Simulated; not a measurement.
Reaction (formal exchange of groups at the Si–C bond): `C[SiH](N)S` + `CCOCN` → `N[SiH](N)S` + diethyl ether

Program: an electronic-structure code. Geometries: PBE0-D4/def2-TZVP. ΔE: electronic, gas phase. CCSD(T)/CBS is the MP2 limit (def2-TZVPP, def2-QZVPP) plus CCSD(T) − MP2 in def2-TZVPP, frozen cores. DFT in def2-TZVPP. B3LYP here is the variant with VWN-RPA as its local correlation; programs differ in this. One conformer a species, not always the lowest.

`C[SiH](N)S`:

Cartesian coordinates in Å:
```
C -0.953 -0.626 -0.965
Si 0.381 0.234 0.006
N 0.640 -0.657 1.441
S -0.159 2.206 0.659
H -1.174 -0.070 -1.879
H -0.640 -1.634 -1.253
H -1.871 -0.699 -0.379
H 1.574 0.425 -0.871
H 0.495 -1.652 1.472
H 1.280 -0.343 2.152
H 0.427 2.816 -0.384
```

`CCOCN`:

Z-matrix (Å, degrees):
```
C
C 1 1.507
H 1 1.092 2 110.6
H 1 1.092 2 110.5 3 -120.1
H 1 1.092 2 110.6 3 119.9
O 2 1.406 1 109.0 3 -60.0
H 2 1.102 1 110.4 3 179.0
H 2 1.102 1 110.4 3 61.0
C 6 1.416 2 112.6 1 180.0
N 9 1.419 6 112.1 2 180.0
H 9 1.099 6 109.2 2 58.9
H 9 1.099 6 109.2 2 -58.9
H 10 1.012 9 110.9 6 59.9
H 10 1.012 9 110.8 6 -59.9
```

`N[SiH](N)S`:

Cartesian coordinates in Å:
```
N -0.596 -0.854 1.164
Si -0.064 -0.110 -0.277
N -0.345 1.559 -0.084
S 2.023 -0.154 -0.795
H -0.205 -0.581 2.052
H -0.840 -1.831 1.155
H -0.770 -0.856 -1.354
H 0.075 2.235 -0.699
H -1.201 1.888 0.329
H 1.923 -1.298 -1.491
```

`CCOCC`:

Z-matrix (Å, degrees):
```
C
C 1 1.508
H 1 1.092 2 110.6
H 1 1.092 2 110.5 3 119.8
H 1 1.092 2 110.4 3 -120.2
O 2 1.406 1 108.5 3 -59.7
H 2 1.099 1 110.0 3 178.7
H 2 1.102 1 110.6 3 60.6
C 6 1.407 2 114.3 1 173.9
C 9 1.516 6 113.9 2 74.1
H 9 1.101 6 109.8 2 -49.9
H 9 1.093 6 105.6 2 -165.4
H 10 1.092 9 110.4 6 55.3
H 10 1.092 9 112.1 6 -65.6
H 10 1.093 9 110.0 6 174.8
```

| level | ΔE (kJ/mol) |
| --- | --- |
| PBE-D4 | -62.7 |
| r2SCAN-D4 | -68.4 |
| ωB97X-V | -67.9 |
| ωB97M-V | -69.4 |
| PBE | -61.6 |
| r2SCAN | -68.2 |
| B3LYP | -68.4 |
| MP2/def2-QZVPP | -74.9 |

(1) What does CCSD(T)/CBS give? (Estimate.)

Largest T1 diagnostic among the species: 0.010.

Answers

(1) The program gave: -72.9 kJ/mol. The listed levels differ from it by 10.2, 4.5, 5.0, 3.5, 11.3, 4.7, 4.5, -2.0 kJ/mol.

CCSD(T)/CBS has its own doubt, a few kJ/mol and more with outer-core shells, so smaller differences from it don't rank the levels.

Wall times of runs on species here (10 to 15 atoms): PBE-D4/def2-TZVPP single point (4 runs), 1.6 to 4.1 s each; r2SCAN-D4/def2-TZVPP single point (4 runs), 2.6 to 8 s each; B97M-V/def2-TZVPP single point (2 runs), 4.4 to 15 s each; wB97M-V/def2-TZVPP single point (4 runs), 6 to 17 s each; MP2/def2-QZVPP single point (4 runs), 15 to 33 s each; CCSD(T)/def2-TZVPP single point (4 runs), 71 s to 5 min each. They ran on 2 to 4 threads of various Arm Neoverse and Intel Xeon processors. The hosts were shared with other jobs. The program was a development build.
